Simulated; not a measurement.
Program: an electronic-structure code.

Input:

```yaml
crystal:
  periodic: [false, false, false]
  atoms:
    - { symbol: Al, position_ang: [-1.117404, 2.091495, 0.072402] }
    - { symbol: C, position_ang: [-0.178897, 0.460931, -0.46584] }
    - { symbol: C, position_ang: [0.177688, -0.461456, 0.465335] }
    - { symbol: Al, position_ang: [1.11768, -2.091375, -0.072274] }
    - { symbol: H, position_ang: [-1.420577, 2.24698, 1.631618] }
    - { symbol: H, position_ang: [-1.56137, 3.212197, -0.974148] }
    - { symbol: H, position_ang: [0.081981, 0.246593, -1.508214] }
    - { symbol: H, position_ang: [-0.083373, -0.247146, 1.507645] }
    - { symbol: H, position_ang: [1.421763, -2.246918, -1.631295] }
    - { symbol: H, position_ang: [1.562508, -3.21129, 0.974761] }
magnetization:
  spin_polarized: true
  initial_magnetization: 1
basis:
  gaussian: { orbitals: "6-31G*" }
hamiltonian:
  xc: pbe0
neb:
  order_check: false
  images: 9
  f_tol: 0.03
  max_iterations: 8
  max_displacement: 0.02
  optimiser: fire
  final_atoms:
    - { symbol: Al, position_ang: [-1.18501651, 1.34671232, 0.14781302] }
    - { symbol: C, position_ang: [0.35785886, 0.31839011, -0.62216198] }
    - { symbol: C, position_ang: [1.33151674, -0.41897932, -0.00721481] }
    - { symbol: Al, position_ang: [-1.02465434, -1.25083906, 0.24510715] }
    - { symbol: H, position_ang: [-1.02763228, 1.69516461, 1.70351746] }
    - { symbol: H, position_ang: [-2.11469382, 2.10099097, -0.89835896] }
    - { symbol: H, position_ang: [0.29570581, 0.17409765, -1.71145512] }
    - { symbol: H, position_ang: [1.50908906, -0.34272018, 1.06798874] }
    - { symbol: H, position_ang: [2.03322778, -1.0547768, -0.54662469] }
    - { symbol: H, position_ang: [-0.17540229, -2.56802931, 0.62137919] }
  initial_path:
    images:
      - { positions_ang: [[-1.117404, 2.091495, 0.072402], [-0.178897, 0.460931, -0.46584], [0.177688, -0.461456, 0.465335], [1.11768, -2.091375, -0.072274], [-1.420577, 2.24698, 1.631618], [-1.56137, 3.212197, -0.974148], [0.081981, 0.246593, -1.508214], [-0.083373, -0.247146, 1.507645], [1.421763, -2.246918, -1.631295], [1.562508, -3.21129, 0.974761]] }
      - { positions_ang: [[-1.09541046, 2.05633844, 0.04783015], [-0.15459988, 0.42397118, -0.49784232], [0.18462436, -0.47274048, 0.46065616], [1.12629343, -2.10486011, -0.08411975], [-1.39125674, 2.20001471, 1.60056406], [-1.55052557, 3.18884077, -0.96499493], [0.12015881, 0.1792082, -1.52817735], [-0.09065077, -0.22805785, 1.49091242], [1.26926605, -2.0055673, -1.45366138], [1.58209976, -3.23713656, 0.92882293]] }
      - { positions_ang: [[-1.07341693, 2.02118188, 0.02325831], [-0.13030275, 0.38701137, -0.52984463], [0.19156072, -0.48402496, 0.45597733], [1.13490687, -2.11834521, -0.09596549], [-1.36193648, 2.15304942, 1.56951013], [-1.53968113, 3.16548454, -0.95584187], [0.15833662, 0.11182341, -1.5481407], [-0.09792854, -0.2089697, 1.47417984], [1.1167691, -1.76421661, -1.27602777], [1.60169153, -3.26298313, 0.88288486]] }
      - { positions_ang: [[-1.05142339, 1.98602531, -0.00131354], [-0.10600563, 0.35005155, -0.56184695], [0.19849707, -0.49530944, 0.45129849], [1.1435203, -2.13183032, -0.10781124], [-1.33261622, 2.10608412, 1.53845619], [-1.5288367, 3.14212831, -0.9466888], [0.19651443, 0.04443861, -1.56810405], [-0.10520631, -0.18988155, 1.45744726], [0.96427215, -1.52286591, -1.09839415], [1.62128329, -3.28882969, 0.83694679]] }
      - { positions_ang: [[-1.02942985, 1.95086875, -0.02588539], [-0.08170851, 0.31309174, -0.59384927], [0.20543343, -0.50659392, 0.44661965], [1.15213374, -2.14531542, -0.11965699], [-1.30329596, 2.05911883, 1.50740225], [-1.51799227, 3.11877207, -0.93753573], [0.23469224, -0.02294618, -1.5880674], [-0.11248408, -0.1707934, 1.44071468], [0.8117752, -1.28151522, -0.92076054], [1.64087505, -3.31467626, 0.79100872]] }
      - { positions_ang: [[-1.00743632, 1.91571219, -0.05045723], [-0.05741139, 0.27613192, -0.62585158], [0.21236979, -0.5178784, 0.44194082], [1.16074717, -2.15880053, -0.13150274], [-1.2739757, 2.01215354, 1.47634832], [-1.50714783, 3.09541584, -0.92838266], [0.27287005, -0.09033098, -1.60803075], [-0.11976184, -0.15170525, 1.4239821], [0.65927825, -1.04016452, -0.74312692], [1.66046681, -3.34052282, 0.74507065]] }
      - { positions_ang: [[-1.04295235, 1.80191222, -0.01080318], [0.02564266, 0.28458356, -0.62511366], [0.43619918, -0.49809858, 0.35210969], [0.72366687, -1.97720824, -0.05618076], [-1.22470702, 1.94875576, 1.52178215], [-1.62865703, 2.89653087, -0.92237792], [0.2774372, -0.03744525, -1.62871562], [0.20600834, -0.18990823, 1.35278343], [0.93406816, -1.04308697, -0.70382647], [1.29329299, -3.18602412, 0.72033236]] }
      - { positions_ang: [[-1.07846839, 1.68811224, 0.02885087], [0.10869671, 0.2930352, -0.62437574], [0.66002857, -0.47831877, 0.26227856], [0.28658657, -1.79561594, 0.01914122], [-1.17543833, 1.88535797, 1.56721597], [-1.75016623, 2.69764589, -0.91637318], [0.28200435, 0.01544047, -1.6494005], [0.53177852, -0.22811122, 1.28158476], [1.20885806, -1.04600943, -0.66452603], [0.92611917, -3.03152542, 0.69559407]] }
      - { positions_ang: [[-1.11398443, 1.57431227, 0.06850492], [0.19175076, 0.30148684, -0.62363782], [0.88385796, -0.45853895, 0.17244744], [-0.15049374, -1.61402365, 0.0944632], [-1.12616965, 1.82196018, 1.6126498], [-1.87167543, 2.49876092, -0.91036844], [0.28657151, 0.0683262, -1.67008537], [0.8575487, -0.26631421, 1.21038608], [1.48364797, -1.04893189, -0.62522558], [0.55894535, -2.87702672, 0.67085577]] }
      - { positions_ang: [[-1.14950047, 1.46051229, 0.10815897], [0.27480481, 0.30993847, -0.6228999], [1.10768735, -0.43875913, 0.08261631], [-0.58757404, -1.43243136, 0.16978517], [-1.07690097, 1.7585624, 1.65808363], [-1.99318463, 2.29987595, -0.9043637], [0.29113866, 0.12121193, -1.69077024], [1.18331888, -0.30451719, 1.13918741], [1.75843788, -1.05185434, -0.58592513], [0.19177153, -2.72252801, 0.64611748]] }
      - { positions_ang: [[-1.18501651, 1.34671232, 0.14781302], [0.35785886, 0.31839011, -0.62216198], [1.33151674, -0.41897932, -0.00721481], [-1.02465434, -1.25083906, 0.24510715], [-1.02763228, 1.69516461, 1.70351746], [-2.11469382, 2.10099097, -0.89835896], [0.29570581, 0.17409765, -1.71145512], [1.50908906, -0.34272018, 1.06798874], [2.03322778, -1.0547768, -0.54662469], [-0.17540229, -2.56802931, 0.62137919]] }
```

Launched with:

```bash
$ dft run input.yaml --threads 1 --pin off --max-ram 2048MiB --backend cpu --events-out ev --progress --plain --runs-dir out
```

Task: What happens when this is run?

Result: The program refused the input.

```
Error: a molecule whose nuclei and cores have a total charge of 44 cannot have a net charge of 0 together with 1 unpaired electrons
```

The PBE0/6-31G* path search behind this (10 atoms in its input) lasted 0.03 s of wall time on one thread of Arm Neoverse V1. The host was shared with other jobs. The program was a development build.
